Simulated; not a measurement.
Basis sets compared for Mg₄O₇H₆. The state is a singlet with charge 0. Geometry PBE0-D4/def2-SVP. The program on 6 threads of Intel Xeon on a shared host; times are rough, and most runs start from earlier orbitals.

Cartesian coordinates in Å:
```
Mg -2.152 -0.329 -0.148
Mg 2.638 2.799 0.088
Mg 0.327 0.976 -0.014
Mg -0.735 -2.716 0.051
O -0.396 -0.819 0.772
O -0.284 -0.880 -0.759
O -1.646 1.484 -0.185
O 1.382 1.972 1.315
O -0.203 -4.439 0.156
O -2.668 -2.145 -0.112
O 1.600 1.837 -1.240
H 1.314 1.963 2.269
H -3.431 -2.720 -0.145
H 1.696 1.722 -2.186
H 3.969 3.874 0.146
H -2.012 2.365 -0.240
H 0.601 -4.947 0.231
```

The structure holds one bond between oxygen atoms, so isomers without such links may lie far lower. The restricted singlet is unstable towards broken spin symmetry in Hartree–Fock (as tested in another run); at PBE-D4/def2-SVP, PBE-D4/def2-TZVP, PBE0-D4/def2-SVP, PBE0-D4/def2-TZVP this wasn't settled. The structure comes from a short search, and lower isomers may exist.

Binding counts from free atoms (Mg singlet, O triplet, H doublet) in the same basis, without a counterpoise term.

| level | functions | energy (Eh) | HOMO (eV) | LUMO (eV) | binding per atom (eV) | wall time |
| --- | --- | --- | --- | --- | --- | --- |
| PBE-D4/def2-SVP | 200 | -1329.2186 | -5.17 | -2.02 | 3.74 | 3 s |
| PBE0-D4/def2-SVP | 200 | -1329.2863 | -6.81 | -1.32 | 3.60 | 4.3 s |

Problem. Estimate the rows for PBE-D4/def2-TZVP, PBE0-D4/def2-TZVP.

Solution. 
| level | functions | energy (Eh) | HOMO (eV) | LUMO (eV) | binding per atom (eV) | wall time |
| --- | --- | --- | --- | --- | --- | --- |
| PBE-D4/def2-TZVP | 381 | -1330.1335 | -5.38 | -2.08 | 3.68 | 6 s |
| PBE0-D4/def2-TZVP | 381 | -1330.1957 | -6.87 | -1.36 | 3.55 | 15 s |
